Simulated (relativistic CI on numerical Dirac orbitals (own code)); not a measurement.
**Level scheme of Sg LXXXIV**

Computed by Dirac-Coulomb-Breit CI, orbitals from a KLI potential per configuration, QED by a radiative potential, unscaled Slater integrals (own radial code, finite nucleus).

CI space (outside the closed core [Ne]): 3s²3p⁶3d⁵, 3s²3p⁵3d⁶, 3s²3p⁴3d⁷, 3s3p⁶3d⁶, 3p⁶3d⁷, 3s3p⁵3d⁷, 3s²3p⁶3d⁴4s, 3s²3p⁶3d⁴4p, 3s²3p⁴3d⁶4s, 3s²3p⁶3d⁴4d, 3s²3p⁵3d⁵4s, 3s²3p⁶3d⁴4f, 3s²3p⁴3d⁶4p, 3s²3p⁶3d³4s², 3s²3p⁵3d⁵4p, 3s3p⁵3d⁶4s, 3s²3p⁶3d³4s4p, 3s3p⁵3d⁶4p, 3s²3p⁶3d⁴5s, 3s²3p⁵3d⁴4s², 3p⁶3d⁶4s, 3p⁶3d⁵4s². Levels of other configurations are missing.

The lowest level is 3s²3p⁶3d⁵ ²D5/2, with 29 % of that term; Hund's rules for 3s²3p⁶3d⁵ give ⁶S with J = 5/2, of which the calculation keeps J, while another term leads.

| No. | Configuration | Term | J | E (10³ cm⁻¹) | % | Next component (%) | Lifetime (s) |
| --- | --- | --- | --- | --- | --- | --- | --- |
| 1 | 3s²3p⁶3d⁵ | ²D | 5/2 | 0.0 | 29 | 21 ²F |  |
| 2 | 3s²3p⁶3d⁵ | ⁶S | 5/2 | 2948.4 | 27 | 26 ⁴P | 1.44e-09 |
| 3 | 3s²3p⁶3d⁵ | ²H | 11/2 | 3067.0 | 48 | 26 ⁴G |  |
| 4 | 3s²3p⁶3d⁵ | ⁴G | 7/2 | 3074.8 | 28 | 28 ²F | 3.56e-09 |
| 5 | 3s²3p⁶3d⁵ | ⁴D | 3/2 | 3117.4 | 36 | 25 ⁴P | 1.71e-09 |
| 6 | 3s²3p⁶3d⁵ | ²G | 9/2 | 3162.8 | 39 | 23 ⁴F | 4.83e-06 |
| 7 | 3s²3p⁶3d⁵ | ²D | 5/2 | 3227.7 | 44 | 22 ²F | 2.40e-07 |
| 8 | 3s²3p⁶3d⁵ | ²F | 7/2 | 3277.8 | 38 | 38 ²G | 5.25e-08 |
| 9 | 3s²3p⁶3d⁵ | ²S | 1/2 | 3317.2 | 38 | 29 ⁴P | 1.29e-06 |
| 10 | 3s²3p⁶3d⁵ | ²D | 3/2 | 3552.6 | 69 | 13 ⁴F | 4.32e-08 |
| 11 | 3s²3p⁶3d⁵ | ⁶S | 5/2 | 6013.6 | 41 | 26 ⁴G | 8.22e-10 |
| 12 | 3s²3p⁶3d⁵ | ⁴G | 11/2 | 6103.1 | 52 | 48 ²I | 2.08e-09 |
| 13 | 3s²3p⁶3d⁵ | ⁴D | 7/2 | 6123.3 | 53 | 43 ⁴G | 1.40e-09 |
| 14 | 3s²3p⁶3d⁵ | ⁴G | 9/2 | 6137.7 | 66 | 33 ²G | 2.08e-09 |
| 15 | 3s²3p⁶3d⁵ | ²I | 13/2 | 6146.6 | 100 |  | 1.12e-08 |
| 16 | 3s²3p⁶3d⁵ | ⁴D | 1/2 | 6239.6 | 80 | 20 ²S | 1.10e-09 |
| 17 | 3s²3p⁶3d⁵ | ⁴P | 3/2 | 6246.3 | 54 | 36 ⁴F | 9.29e-10 |
| 18 | 3s²3p⁶3d⁵ | ²F | 5/2 | 6247.7 | 43 | 34 ⁴D | 1.57e-09 |
| 19 | 3s²3p⁶3d⁵ | ²H | 9/2 | 6303.2 | 54 | 46 ⁴F | 1.55e-09 |
| 20 | 3s²3p⁶3d⁵ | ²G | 7/2 | 6332.7 | 61 | 35 ²F | 4.44e-09 |
| 21 | 3s²3p⁶3d⁵ | ²D | 3/2 | 6368.1 | 80 | 19 ⁴D | 3.54e-09 |
| 22 | 3s²3p⁶3d⁵ | ⁴F | 5/2 | 6385.2 | 66 | 27 ²D | 1.32e-09 |
| 23 | 3s²3p⁶3d⁵ | ²G | 7/2 | 6453.9 | 50 | 30 ²F | 2.97e-09 |
| 24 | 3s²3p⁶3d⁵ | ⁴P | 1/2 | 6468.9 | 52 | 46 ²P | 2.03e-09 |
| 25 | 3s²3p⁶3d⁵ | ²G | 9/2 | 6571.1 | 82 | 10 ⁴F | 5.37e-09 |
| 26 | 3s²3p⁶3d⁵ | ²P | 3/2 | 6787.5 | 74 | 23 ²D | 5.35e-09 |
| 27 | 3s²3p⁶3d⁵ | ²D | 5/2 | 6850.8 | 84 | 9 ²F | 3.85e-09 |
| 28 | 3p⁵3d⁶(3F) | ⁴G° | 11/2 | 7101.4 | 44 | 24 ⁶F° | 1.59e-11 |
| 29 | 3p⁵3d⁶(1D) | ²D° | 5/2 | 7218.6 | 32 | 22 ⁴P° | 1.29e-11 |
| 30 | 3p⁵3d⁶(3F) | ⁴F° | 9/2 | 7235.2 | 39 | 26 ²G° | 1.48e-11 |
| 31 | 3p⁵3d⁶(3P) | ⁴D° | 7/2 | 7291.4 | 37 | 27 ²F° | 1.09e-12 |
| 32 | 3p⁵3d⁶(1D) | ²P° | 1/2 | 7381.8 | 43 | 21 ⁴D° | 1.46e-11 |
| 33 | 3p⁵3d⁶(3F) | ⁴D° | 7/2 | 7557.1 | 30 | 30 ²F° | 3.48e-13 |
| 34 | 3p⁵3d⁶(1S) | ²P° | 3/2 | 7669.2 | 37 | 18 ⁴D° | 4.43e-12 |
| 35 | 3p⁵3d⁶(3F) | ²D° | 5/2 | 7821.6 | 29 | 22 ²F° | 1.02e-13 |
| 36 | 3p⁵3d⁶(1S) | ²P° | 3/2 | 7835.3 | 28 | 24 ²D° | 1.21e-13 |
| 37 | 3s²3p⁶3d⁵ | ⁴P | 5/2 | 9222.3 | 31 | 24 ²F | 6.22e-10 |
| 38 | 3s²3p⁶3d⁵ | ²H | 11/2 | 9331.7 | 51 | 27 ²I | 1.20e-09 |
| 39 | 3s²3p⁶3d⁵ | ²F | 7/2 | 9338.4 | 28 | 25 ⁴G | 8.87e-10 |
| 40 | 3s²3p⁶3d⁵ | ⁴D | 3/2 | 9386.5 | 34 | 25 ²D | 7.12e-10 |
| 41 | 3s²3p⁶3d⁵ | ²G | 9/2 | 9433.7 | 45 | 21 ⁴F | 1.24e-09 |
| 42 | 3s²3p⁶3d⁵ | ²D | 5/2 | 9501.4 | 52 | 23 ²F | 1.20e-09 |
| 43 | 3s²3p⁶3d⁵ | ²G | 7/2 | 9549.1 | 44 | 37 ²F | 1.22e-09 |
| 44 | 3s²3p⁶3d⁵ | ²S | 1/2 | 9622.6 | 40 | 33 ²P | 1.23e-09 |
| 45 | 3s²3p⁶3d⁵ | ²D | 3/2 | 9849.0 | 72 | 14 ²P | 1.11e-09 |

Energies count from the lowest computed level; ° marks odd parity; lifetimes are radiative, by E1, M1, E2, M2 decay to levels of this space only; some are left blank where a channel outside the calculation adds to the decay or the decay crosses a small, uncertain gap. Percentages are summed over parent terms; the parents shown are those of the largest component, closed shells are left out there.

The mean weight of the leading LS term, summed over parents, in these 45 levels is 49 %, and that of the leading jj configuration (from the same eigenvectors) 100 %, so jj coupling describes them better and the LS labels are nominal.

At this charge energies of transitions that change n are usually good to better than 1 %, and those within a shell (Δn = 0) to a few per cent.

LS names give the leading component of a level, which can be under half, so a name can repeat, a term be missing and a line seem to break the LS rules.

Run time: the run behind this took 16 s on one thread (processor not recorded).
